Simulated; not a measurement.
Reactions of C2H6FOTa, SMILES `[CH3][Ta]([CH3])(=[O])[F]`.

Gas-phase electronic energies from the program, PBE0-D4/def2-TZVP geometries. CCSD(T)/CBS is the MP2 limit (def2-TZVPP, def2-QZVPP) plus CCSD(T) − MP2 in def2-TZVPP, frozen cores. This one scheme is used for every species. def2 core potentials past Kr. For Mo, Ta outer-core shells are correlated without core-valence functions, which leaves a few kJ/mol of doubt a bond. Each species was taken in one conformer, which may not be the lowest.

Order these by ΔE at CCSD(T)/CBS, lowest first. (Best estimate.)
A. `[CH3][Ta]([CH3])(=[O])[F]` + `NC[SiH2]N` → `[CH3][Ta]([NH2])(=[O])[F]` + `CC[SiH2]N`
B. `[CH3][Ta]([CH3])(=[O])[F]` + `[NH2][Mo]([NH2])(=[O])=[O]` → `[CH3][Ta]([NH2])(=[O])[F]` + `[CH3][Mo]([NH2])(=[O])=[O]`
C. `[CH3][Ta]([CH3])(=[O])[F]` + `O[BH][AlH][F]` → `[CH3][Ta](=[O])([F])[F]` + `[CH3][AlH][BH]O`
D. `[CH3][Ta]([CH3])(=[O])[F]` + NH₃ → `[CH3][Ta]([NH2])(=[O])[F]` + CH₄
E. `[CH3][Ta]([CH3])(=[O])[F]` + `F[C]1=C[CH2][AlH]1` → `[CH3][Ta](=[O])([F])[F]` + `C[C]1=C[CH2][AlH]1`
F. `[CH3][Ta]([CH3])(=[O])[F]` + H–F → `[CH3][Ta](=[O])([F])[F]` + CH₄

E (-230.4 kJ/mol), F (-188.0 kJ/mol), A (-154.5 kJ/mol), D (-119.3 kJ/mol), B (-53.7 kJ/mol), C (+15.4 kJ/mol).

Largest T1 diagnostic: 0.025, for `[CH3][Mo]([NH2])(=[O])=[O]`.

Wall times of runs on species here (2 to 13 atoms): PBE0-D4/def2-TZVPP single point (14 runs), 0.15 to 4.1 s each on 2 to 4 threads; CCSD(T)/def2-TZVPP single point (14 runs), 0.25 s to 5.1 min each on 2 to 4 threads, plus one NVIDIA H100 GPU for one of the runs. They ran on various AMD EPYC, Arm Neoverse and Intel Xeon processors (where recorded). Some hosts and some GPUs were shared, and the program was a development build.
